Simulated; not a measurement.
The lawrencium ion Lr4+, 99 electrons, occupied as [Xe] 4f14 5d10 5f13 6s1 6p6 7s1 (not the ground configuration).

Calculated with a radial shooting solver on a logarithmic mesh with Libxc functionals: non-relativistic Kohn-Sham, OLYP, spin-polarised, spherical densities, point nucleus; open shells are filled with parallel spins first (spin-orbit coupling, left out, can overturn this in heavy ions); relativity is left out, which matters for an element this heavy.

Energy parts (hartree):
part                       energy
total                 -33569.6433
kinetic                33564.7151
electron-nucleus      -79488.6294
Hartree                12889.7377
exchange-correlation    -535.4667

Orbitals (lengths in bohr, moments of r in powers of bohr; <r^-3> diverges for s and p1/2; r(90%) holds 90 % of the orbital's charge):
orbital  occ.  eigenvalue (hartree)      <r>  r(90%)  <r^-3>
1s up       1             -4669.262  0.01467  0.0261       -
1s down     1             -4669.259  0.01467  0.0261       -
2s up       1             -830.2758  0.06113  0.0935       -
2s down     1             -830.2727  0.06113  0.0935       -
2p up       3             -806.4912  0.05148  0.0829   40040
2p down     3             -806.4885  0.05148  0.0829   40040
3s up       1             -218.3435   0.1509   0.219       -
3s down     1             -218.3325   0.1509   0.219       -
3p up       3             -206.4000   0.1427   0.212    9291
3p down     3             -206.3896   0.1427   0.212    9291
3d up       5             -184.0955   0.1230   0.189    1714
3d down     5             -184.0873   0.1230   0.189    1714
4s up       1             -59.55036   0.3155   0.448       -
4s down     1             -59.54298   0.3155   0.448       -
4p up       3             -53.81089   0.3131   0.449    2538
4p down     3             -53.80325   0.3131   0.449    2539
4d up       5             -43.05219   0.3055   0.448   436.9
4d down     5             -43.04398   0.3055   0.448   436.9
4f up       7             -27.95103   0.2855   0.435   119.8
4f down     7             -27.94076   0.2855   0.435   119.8
5s up       1             -14.54371   0.6317   0.888       -
5s down     1             -14.51219   0.6315   0.887       -
5p up       3             -12.15594   0.6518   0.923   665.4
5p down     3             -12.12355   0.6515   0.923   665.9
5d up       5              -7.88531   0.7038    1.02   98.92
5d down     5              -7.85021   0.7032    1.02   99.09
6s up       1              -3.34526    1.376    1.94       -
6s down     0              -3.29022    1.380    1.94       -
5f up       7              -2.70228   0.8866    1.36   17.26
5f down     6              -2.65900   0.8848    1.36   17.35
6p up       3              -2.62812    1.505    2.14   114.0
6p down     3              -2.57714    1.512    2.15   112.5
7s up       1              -1.20274    2.954    4.11       -
7s down     0              -1.19827    2.976    4.12       -

The highest occupied level is 7s up at -32.728 eV. The configuration is held as typed, so some empty levels lie below it. The spin density at the nucleus is 170.2 e/bohr^3 (1s 0.3, 2s 0.0, 3s -0.1, 4s -0.2, 5s -0.4, 6s 141.0, 7s 29.6). Virial ratio -V/T = 2.00015. The electron density at the nucleus is 7.913e+05 e/bohr^3. Spin moment in Bohr magnetons: 3. The density falls to 0.001 e/bohr^3 at r = 3.99 bohr. Summed over all electrons, <r^2> = 52.00 bohr^2, which gives a Langevin (diamagnetic) susceptibility term of -41.2 x 10^-6 cm^3/mol.

Cost: the calculation behind this took 0.36 s (wall time) on one thread (processor not recorded).
